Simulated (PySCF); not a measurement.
The same groups moved round the core (silole methyl). Isolated molecules, 0 K electronic values unless said otherwise. Strings in code marks are SMILES.

The HOMO from two functionals at the same geometries (PBE0-D3(BJ)/def2-TZVP), both in PySCF: PBE-D3(BJ)/def2-TZVP and PBE0-D3(BJ)/def2-TZVP. 

```json
[
 {"species": "`C1(=CC=C[SiH2]1)C`", "PBE-D3(BJ)/def2-TZVP (eV)": "-5.53"},
 {"species": "`CC1=C[SiH2]C=C1`", "PBE-D3(BJ)/def2-TZVP (eV)": "-5.67"},
 {"species": "`[SiH]1(C)C=CC=C1`", "PBE-D3(BJ)/def2-TZVP (eV)": "-5.68"}
]
```

**Question.** What does PBE0-D3(BJ)/def2-TZVP give for each?

**Answer.** 
- `C1(=CC=C[SiH2]1)C`: -6.52
- `CC1=C[SiH2]C=C1`: -6.67
- `[SiH]1(C)C=CC=C1`: -6.68
Over these rows, drawn at random from the members with no instability flagged (it was tested for open shells, ions and some series alone), PBE minus PBE0-D3(BJ): mean +0.99 eV, from +0.98 eV to +1.00 eV.
